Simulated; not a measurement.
Name a neutral molecule of C, F, O, Se, Si and H with HOMO–LUMO gap (PBE/def2-TZVPP) between 4.40 and 4.70 eV and size of the dipole moment (B3LYP/def2-TZVPP) between 2.35 and 2.65 D (PBE0-D4/def2-TZVP geometry).

`CO[SiH](F)[Se]C` (4.64 eV, 2.45 D). Other molecules can fit too; these were computed, each in one conformer that needn't be the lowest.

B3LYP here is the variant with VWN-RPA as its local correlation; programs differ in this.

Wall-clock time of a run on this molecule: PBE0-D4/def2-TZVP relaxation, 1.7 min. It ran on one NVIDIA H100 GPU, with 2 threads of AMD EPYC 7R13. Shared host and GPU; development build.
